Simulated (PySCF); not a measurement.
## Bonding in `[O-]CCn1cccc1`

C6H8NO (charge -1).
Numbering: `[O-:1][CH2:2][CH2:3][n:4]1[cH:5][cH:6][cH:7][cH:8]1` (hydrogens: H9, H10 on C2; H11, H12 on C3; H13 on C5; H14 on C6; H15 on C7; H16 on C8)

Geometry (GFN2-xTB, Å), atoms numbered from 1 in this order:
```xyz
16
C6H8NO angstrom
O     -3.4355   -0.0443    0.2160
C     -2.1854    0.0793    0.5114
C     -1.2033   -0.2432   -0.7240
N      0.1798   -0.1085   -0.4018
C      0.8903    1.0437   -0.4451
C      2.1438    0.8184    0.0741
C      2.1852   -0.5300    0.4606
C      0.9552   -1.0667    0.1594
H     -1.8028   -0.6114    1.3413
H     -1.8571    1.1245    0.8459
H     -1.4113   -1.2665   -1.0449
H     -1.4635    0.4423   -1.5339
H      0.4605    1.9432   -0.8437
H      2.9365    1.5397    0.1636
H      3.0157   -1.0475    0.9068
H      0.5843   -2.0640    0.3029
```

Bond orders from the PBE0/pcSseg-1 density (PySCF). Geometry: GFN2-xTB, one conformer, isolated ion. The pcSseg-1 basis has no diffuse functions, a weakness for an anion. The HOMO energy is positive at this level (+0.31 eV), so the outermost electrons may be held by the finite basis alone.

(1) How far do the computed orders between heavy atoms stray from the drawn ones?

(2) Set the Mayer orders of the bonds between heavy atoms beside their lengths.

Answers

(1) The largest departure is 0.502, at O1–C2 (drawn single, 1.502), counting aromatic bonds as 1.5. Drawn single, order above 1.12: O1–C2 (1.502). Drawn single, order below 0.88: C2–C3 (0.864) and C3–N4 (0.861). The bonds drawn aromatic range from 1.19 to 1.47. The SMILES, with its formal charges, is one Lewis structure only.

(2) 
```json
{"bond": "O1–C2", "drawn as": "single", "length (Å)": "1.291", "Mayer order": "1.502"}
{"bond": "C2–C3", "drawn as": "single", "length (Å)": "1.611", "Mayer order": "0.864"}
{"bond": "C3–N4", "drawn as": "single", "length (Å)": "1.426", "Mayer order": "0.861"}
{"bond": "N4–C5", "drawn as": "aromatic", "length (Å)": "1.354", "Mayer order": "1.188"}
{"bond": "C5–C6", "drawn as": "aromatic", "length (Å)": "1.375", "Mayer order": "1.466"}
{"bond": "C6–C7", "drawn as": "aromatic", "length (Å)": "1.403", "Mayer order": "1.367"}
{"bond": "C7–C8", "drawn as": "aromatic", "length (Å)": "1.375", "Mayer order": "1.466"}
{"bond": "C8–N4", "drawn as": "aromatic", "length (Å)": "1.354", "Mayer order": "1.188"}
```

By pair of heavy elements: C–C: lowest C2–C3 (0.864, 1.611 Å), highest C5–C6 and C7–C8 (1.466, 1.375 Å). C–N: lowest C3–N4 (0.861, 1.426 Å), highest N4–C5 and C8–N4 (1.188, 1.354 Å). Bonds named together lie within 0.004.

And the bonds to hydrogen?

C–H: 0.88 to 0.99 (8 bonds).

Sum the orders of all bonds at each heavy atom with more than one neighbour and set the sums beside the valence in the SMILES.

C2 4.128 (drawn 4), C3 3.613 (drawn 4), N4 3.237 (drawn 3), C5 3.635 (drawn 4), C6 3.828 (drawn 4), C7 3.828 (drawn 4), C8 3.635 (drawn 4). Orders between atoms that aren't bonded are not in these sums.

The Mayer order sums products of elements of PS (density times overlap matrix) between the two atoms' basis functions, so it depends on the basis set.

Cost: the PBE0/pcSseg-1 NMR shielding run behind this (16 atoms in its input) needed 37 s on one thread (processor not recorded).
